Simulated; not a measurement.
Results of a calculation; reference values are marked as such.
Exchange energies: the exact (Fock) value of the Kohn-Sham orbitals and density-functional approximations, as 100 (|E| - |E exact|)/|E exact|, negative where the magnitude is too small. Species: P [Ne] 3s2 3p3; Ra [Rn] 7s2; S+ [Ne] 3s2 3p3; Zr4+ [Kr]; Sb3+ [Kr] 4d10 5s2. Code: a radial shooting solver on a logarithmic mesh with Libxc functionals. Model: non-relativistic Kohn-Sham, exchange-only B88, spin-polarised, spherical densities, point nucleus. Every spin shell is full or empty, so the densities are truly spherical. Functionals are evaluated on that one density, not self-consistently.

[
 {"functional": "exact (hartree)", "P": "-22.5888", "Ra": "-401.264", "S+": "-24.7478", "Zr4+": "-109.423", "Sb3+": "-162.915"},
 {"functional": "LDA", "P": "-8.06", "Ra": "-3.69", "S+": "-7.96", "Zr4+": "-5.39", "Sb3+": "-4.82"},
 {"functional": "PBEsol", "P": "-3.51", "Ra": "-1.77", "S+": "-3.49", "Zr4+": "-2.49", "Sb3+": "-2.25"},
 {"functional": "revPBE", "P": "-0.08", "Ra": "-0.30", "S+": "-0.12", "Zr4+": "-0.28", "Sb3+": "-0.28"},
 {"functional": "OPTX", "P": "+0.04", "Ra": "+1.95", "S+": "+0.05", "Zr4+": "+0.95", "Sb3+": "+1.26"},
 {"functional": "WC", "P": "-1.60", "Ra": "-0.63", "S+": "-1.60", "Zr4+": "-0.97", "Sb3+": "-0.85"},
 {"functional": "AM05", "P": "-7.04", "Ra": "-3.51", "S+": "-6.96", "Zr4+": "-4.96", "Sb3+": "-4.49"},
 {"functional": "SOGGA", "P": "-3.55", "Ra": "-1.78", "S+": "-3.53", "Zr4+": "-2.51", "Sb3+": "-2.26"},
 {"functional": "B86b", "P": "+0.12", "Ra": "-0.04", "S+": "+0.09", "Zr4+": "0.00", "Sb3+": "0.00"},
 {"functional": "G96", "P": "+0.08", "Ra": "+0.43", "S+": "+0.08", "Zr4+": "+0.31", "Sb3+": "+0.36"},
 {"functional": "EV93", "P": "+1.36", "Ra": "-0.58", "S+": "+1.24", "Zr4+": "-0.14", "Sb3+": "-0.28"},
 {"functional": "APBE", "P": "+0.65", "Ra": "+0.19", "S+": "+0.60", "Zr4+": "+0.35", "Sb3+": "+0.31"},
 {"functional": "MS2", "P": "+0.15", "Ra": "-0.71", "S+": "+0.11", "Zr4+": "-0.49", "Sb3+": "-0.58"},
 {"functional": "TASK", "P": "-2.97", "Ra": "-1.80", "S+": "-2.98", "Zr4+": "-2.35", "Sb3+": "-2.22"},
 {"functional": "MVS", "P": "-0.19", "Ra": "+0.02", "S+": "-0.21", "Zr4+": "+0.03", "Sb3+": "+0.07"}
]

Time and hardware: 5 timed runs behind this took 0.32 to 0.48 s of wall time each (median 0.37 s), on one thread (processor not recorded).
